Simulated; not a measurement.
All-electron atom: the protactinium ion Pa17+ in [Xe] 4f14 5d6. Method: Dirac Kohn-Sham, PBE, spin-unpolarised, spherical densities, point nucleus; open shells are shared between the two j in proportion to 2j + 1; computed with a radial shooting solver on a logarithmic mesh with Libxc functionals.

Spin-orbit splittings of the eigenvalues, e(l+1/2) - e(l-1/2), with zeta = 2 splitting/(2l+1) and mean radii in bohr:

| shell | occ. | splitting (eV) | zeta (eV) | <r> j=l-1/2 | <r> j=l+1/2 |
|---|---|---|---|---|---|
| 2p | 6 | 3628 | 2419 | 0.04660 | 0.05669 |
| 3p | 6 | 834.1 | 556.1 | 0.1406 | 0.1587 |
| 3d | 10 | 170.2 | 68.07 | 0.1369 | 0.1423 |
| 4p | 6 | 217.1 | 144.8 | 0.3236 | 0.3595 |
| 4d | 10 | 40.18 | 16.07 | 0.3564 | 0.3672 |
| 4f | 14 | 10.45 | 2.985 | 0.3564 | 0.3616 |
| 5p | 6 | 55.16 | 36.77 | 0.6892 | 0.7552 |
| 5d | 6 | 9.209 | 3.684 | 0.8163 | 0.8355 |
| 6p | 0 | 19.03 | 12.69 | 1.282 | 1.374 |

Timing: the run behind this needed 0.2 s of wall time on one thread (processor not recorded).
